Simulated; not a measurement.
Computed with an electronic-structure code on PBE0-D4/def2-TZVP structures; ΔE is electronic, products minus reactants. CCSD(T)/CBS is the MP2 limit (def2-TZVPP, def2-QZVPP) plus CCSD(T) − MP2 in def2-TZVPP, frozen cores. This one scheme is used for every species. DFT in def2-TZVPP. HSE06 is defined as in plane-wave codes. Each species was taken in one conformer, which may not be the lowest.

Reaction (ligand exchange at a B–C bond): `CBCC[SiH3]` + `O=CO` → `CBOC=O` + `CC[SiH3]`

Question: Is it downhill or uphill in electronic energy at CCSD(T)/CBS, and by how much? (Best estimate.)

Answer: Computed: Downhill: ΔE = -111.0 kJ/mol.

Question: What do these levels give: LDA (SPW92), PBE-D4, B97M-V, r2SCANh-D4, HSE06-D4, revPBE, r2SCANh, r2SCAN0, MP2/def2-TZVPP, SCS-MP2/def2-TZVPP, CCSD/def2-TZVPP, SCS-MP2/def2-QZVPP? (Best estimate.)

Answer: The calculation gave: LDA (SPW92) -104.3, PBE-D4 -102.6, B97M-V -111.9, r2SCANh-D4 -109.5, HSE06-D4 -105.3, revPBE -106.1, r2SCANh -110.7, r2SCAN0 -111.5, MP2/def2-TZVPP -109.7, SCS-MP2/def2-TZVPP -114.2, CCSD/def2-TZVPP -114.3, SCS-MP2/def2-QZVPP -113.7 kJ/mol.

Largest T1 diagnostic among the species: 0.016.

From BLYP to BHLYP (50 % exact exchange), in def2-TZVPP and without D4, ΔE moves by −4.8 kJ/mol. In def2-TZVPP, CCSD(T) changes the Hartree–Fock value by +16.3 kJ/mol (the triples alone add +1.9 kJ/mol) and MP2 changes it by +19.0 kJ/mol. Leaving LDA and LC-ωPBE aside and taking each functional with its dispersion term where it has one, the values, not all of them listed here, spread over 18.6 kJ/mol, from BHLYP-D4 to revPBE-D4.

Wall times of runs on species here (5 to 16 atoms): revPBE-D4/def2-TZVPP single point (4 runs), 1.1 to 2.1 s each on 2 to 4 threads; BHLYP-D4/def2-TZVPP single point (4 runs), 1.6 to 3.2 s each on 2 to 4 threads; PBE0-D4/def2-TZVP relaxation (4 runs), 11 to 38 s each on 2 to 4 threads; CCSD(T)/def2-QZVPP single point, 8 min on 2 threads. They ran on various AMD EPYC and Intel Xeon processors (where recorded). Some hosts were shared, so the times are rough. The program was a development build.
